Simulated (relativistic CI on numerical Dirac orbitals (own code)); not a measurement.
**Line list: Electric-dipole lines, Sg35+**

Calculated at this level of theory: Dirac-Coulomb-Breit CI, orbitals from a KLI potential per configuration, model QED (radiative potential, 1s self-energy scaled to tabulated hydrogen-like ionisation energies), unscaled Slater integrals (own radial code, finite nucleus).

Configuration list (outside the closed core [Kr] 4d10 4f14): 5s2 5p6 5d3, 5s2 5p6 5d2 5f, 5s2 5p5 5d4, 5s2 5p6 5d2 5g, 5s2 5p6 5d2 6s, 5s 5p6 5d4, 5s2 5p6 5d 5f 6s, 5s2 5p6 5d2 6p, 5s 5p6 5d3 5f, 5s2 5p6 5d 5f 5g, 5s2 5p6 5d 5f2, 5s2 5p6 5f3, 5s2 5p6 5f2 5g, 5s2 5p6 5f2 6s, 5s2 5p6 5f2 6p, 5s2 5p6 5d 5g2, 5s2 5p6 5f 5g2, 5s2 5p6 5g3, 5s2 5p6 5g2 6s, 5s2 5p6 5g2 6p, 5s2 5p6 5d 6s2, 5s2 5p6 5f 6s2, 5s2 5p6 5g 6s2, 5s2 5p6 6s2 6p, 5p6 5d5, 5p5 5d6, 5s2 5p6 5d 5f 6p, 5s2 5p6 5f 5g 6p, 5s2 5p6 5f 6s 6p, 5s2 5p6 5f 6p2. Double excitations out of closed p, d and f shells are left out; levels of such configurations are missing from the list, as are those of other unlisted configurations, and high levels can miss mixing partners. These lack a partner that the ground configuration has and come out too high: 5s 5p6 5d3 5f.

```csv
λ vac (Å),Lower,Upper,A (s⁻¹),gf,Branching (%)
52.758,5s2 5p6 5d3 2G_7/2 [5],5s2 5p6 5d2 5f 2G°_9/2 [184],2.27e+12,9.47e+00,56.0
52.840,5s2 5p6 5d3 4F_3/2 [1],5s2 5p6 5d2 5f 4G°_5/2 [115],3.84e+12,9.65e+00,97.7
52.892,5s2 5p6 5d3 4F_3/2 [1],5s2 5p6 5d2 5f 2F°_5/2 [112],1.80e+12,4.52e+00,97.6
53.026,5s2 5p6 5d3 4F_5/2 [2],5s2 5p6 5d2 5f 2D°_5/2 [169],1.11e+12,2.82e+00,29.6
53.159,5s2 5p6 5d3 2H_9/2 [6],5s2 5p6 5d2 5f 2I°_11/2 [177],5.34e+12,2.71e+01,98.1
53.193,5s2 5p6 5d3 4F_5/2 [2],5s2 5p6 5d2 5f 2G°_7/2 [164],1.95e+12,6.61e+00,46.6
53.386,5s2 5p6 5d3 4P_3/2 [3],5s2 5p6 5d2 5f 2D°_5/2 [169],1.52e+12,3.91e+00,40.5
53.460,5s2 5p6 5d3 4F_5/2 [2],5s2 5p6 5d2 5f 4F°_5/2 [162],1.61e+12,4.14e+00,46.7
53.545,5s2 5p6 5d3 4P_3/2 [3],5s2 5p6 5d2 5f 4F°_3/2 [165],2.32e+12,3.98e+00,55.3
53.607,5s2 5p6 5d3 4F_3/2 [1],5s2 5p6 5d2 5f 2D°_3/2 [104],3.37e+12,5.81e+00,89.3
53.751,5s2 5p6 5d3 2D_5/2 [7],5s2 5p6 5d2 5f 2F°_7/2 [187],1.30e+12,4.49e+00,41.2
53.762,5s2 5p6 5d3 2G_7/2 [5],5s2 5p6 5d2 5f 2H°_9/2 [170],2.04e+12,8.86e+00,55.0
53.978,5s2 5p6 5d3 2G_7/2 [5],5s2 5p6 5d2 5f 2G°_7/2 [164],1.66e+12,5.81e+00,39.8
54.444,5s2 5p6 5d3 2D_5/2 [7],5s2 5p6 5d2 5f 2F°_5/2 [181],1.65e+12,4.41e+00,57.3
54.572,5s2 5p6 5d3 4F_7/2 [8],5s2 5p6 5d2 5f 4G°_9/2 [200],2.34e+12,1.05e+01,53.3
54.629,5s2 5p6 5d3 4F_7/2 [8],5s2 5p6 5d2 5f 2F°_7/2 [199],1.51e+12,5.40e+00,40.2
54.992,5s2 5p6 5d3 4F_9/2 [9],5s2 5p6 5d2 5f 4G°_9/2 [200],1.83e+12,8.32e+00,41.7
56.495,5s2 5p6 5d3 2H_9/2 [6],5s2 5p6 5d2 5f 2G°_9/2 [147],1.43e+12,6.83e+00,77.8
62.558,5s2 5p6 5d3 4F_9/2 [9],5s2 5p6 5d2 5f 4D°_7/2 [156],1.08e+12,5.07e+00,62.5
62.638,5s2 5p6 5d3 2H_11/2 [13],5s2 5p5 5d4 2G°_9/2 [161],1.07e+12,6.31e+00,62.7
```

Terms are leading LS components. Brackets give the number of a level in order of energy, since labels repeat. The list gives strong lines, with weight on those to low levels, without lines whose two gauges differ by over a factor of 2.5, among the lowest 200 of 2680 levels, so that lines to higher ones, which can be the strongest, are missing. Levels whose partners in the same complex of configurations lie outside the list can be far off, and so can their lines. Rates are taken at the computed energies, electric ones in the length gauge.

At this charge energies of transitions that change n are usually good to better than 1 %, and those within a shell (Δn = 0) to a few per cent. Terms inside the open d or f shell come out 10 to 20 % too wide with unscaled integrals.

LS names give the leading component of a level, which can be under half, so a name can repeat, a term be missing and a line seem to break the LS rules.

Time and hardware: the calculation behind this took 4.9 s of wall time on one thread of Intel Xeon Platinum 8488C (Sapphire Rapids). The host was shared with other jobs.
